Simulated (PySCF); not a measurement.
This PySCF input asks for the NMR shieldings of Cu(py)(OtBu) (SMILES CC(C)(C)[O][Cu]<-[n]1ccccc1); the geometry comes from PBE0-D3(BJ)/def2-SVP.

```python
import basis_set_exchange as bse
import numpy as np
from pyscf import gto, dft
from pyscf.prop import nmr

atoms = """
Cu    0.312767    0.625474    0.064992
N     0.436031    0.622854    1.953766
C     0.030126   -0.444305    2.661744
C     0.110195   -0.495013    4.047217
C     0.631002    0.599608    4.733303
C     1.051370    1.706576    3.999835
C     0.937238    1.678771    2.616054
H    -0.371351   -1.282258    2.087322
H    -0.233320   -1.386227    4.575111
H     0.707840    0.590216    5.822874
H     1.466110    2.589321    4.489412
H     1.255693    2.527198    2.006171
O     0.249526    0.733023   -1.720059
C    -0.301219   -0.240992   -2.535435
C    -1.781015   -0.461338   -2.192130
C    -0.182455    0.250006   -3.983163
C     0.457822   -1.566388   -2.382382
H    -2.274150   -1.189952   -2.857042
H    -1.868624   -0.827428   -1.154092
H    -2.319237    0.496949   -2.256369
H    -0.710775    1.209721   -4.088136
H    -0.600046   -0.466848   -4.708486
H     0.877051    0.423359   -4.225140
H     0.361134   -1.930314   -1.344488
H     1.527946   -1.401418   -2.581255
H     0.088941   -2.354665   -3.059663
"""
names = {"Cu": "pcSseg-2", "N": "pcSseg-1", "C": "pcSseg-1", "H": "pcSseg-1", "O": "pcSseg-1"}
basis = {el: gto.basis.parse(bse.get_basis(n, elements=[el], fmt="nwchem")) for el, n in names.items()}
mol = gto.M(atom=atoms, basis=basis, charge=0, verbose=0)
mf = dft.RKS(mol, xc="B3LYP")
mf.grids.level = 2
mf.grids.alignment = dft.numint.BLKSIZE   # the property module wants whole blocks of grid points
mf.conv_tol = 1e-9
mf.kernel()

calc = nmr.RKS(mf)   # GIAO
C = mf.mo_coeff
Co = C[:, mf.mo_occ > 0]
resp = mf.gen_response(singlet=True, hermi=2)
def vind(x):   # induced exchange potential for any number of trial vectors
    d = np.einsum("pi,xij,qj->xpq", C, 2 * x.reshape(-1, C.shape[1], Co.shape[1]), Co, optimize=True)
    return np.einsum("xpq,pi,qj->xij", resp(d - d.transpose(0, 2, 1)), C, Co, optimize=True).ravel()
mo1, _ = nmr.rhf.solve_mo1(calc, with_cphf=vind)
sigma = calc.kernel(mo1)
for i, s in enumerate(sigma):   # ppm
    print("%2d %-2s %9.2f" % (i, mol.atom_pure_symbol(i), np.trace(s) / 3))
```

Q: Give the expected output.

A: 
```
 0 Cu    397.12
 1 N     -26.83
 2 C      23.52
 3 C      47.69
 4 C      35.79
 5 C      47.61
 6 C      23.16
 7 H      22.74
 8 H      24.09
 9 H      23.71
10 H      24.10
11 H      22.86
12 O     239.31
13 C     110.32
14 C     135.54
15 C     145.97
16 C     135.87
17 H      30.01
18 H      30.61
19 H      30.00
20 H      30.23
21 H      30.43
22 H      30.22
23 H      30.61
24 H      30.00
25 H      30.02
```

These numbers come from an equivalent density-fitted implementation of the same equations, which agrees with the script to about 0.01 ppm for H and up to a few tenths of a ppm for heavy atoms, so last digits may differ.

Q: Turn these shieldings into chemical shifts. Chemical shifts δ = σref − σ; ¹⁵N (σ = 263.54 ppm) vs NH3; ¹³C (σ = 179.24 ppm), ¹H (σ = 31.38 ppm) against TMS; ¹⁷O (σ = 334.04 ppm) vs H2O, all at this level.

A: Averaging equivalent atoms: N 1: 290.4; C 2/6: 155.9; C 4: 143.4; C 3/5: 131.6; C 13: 68.9; C 14/15/16: 40.1; H 7/11: 8.58; H 9: 7.67; H 8/10: 7.29; H 17/18/19/20/21/22/23/24/25: 1.15; O 12: 94.7 ppm. No reference was computed at this level for Cu. Experimental scales use liquid or dissolved standards, which lie at an offset from isolated NH3 (liquid NH3: subtract about 20 ppm) and H2O (liquid H2O: subtract about 36 ppm). Unscaled 15N shifts of sp2 nitrogen come out 20 to 40 ppm too high even then.

Size and cost of the density-fitted run: 330 basis functions; peak memory 2.5 GiB.

Run time: the B3LYP/pcSseg-1 Cu:pcSseg-2 NMR shielding run behind this (26 atoms in its input) needed 45 s of wall time on 2 threads of AMD EPYC 9R45. The host was shared, so the time is rough.
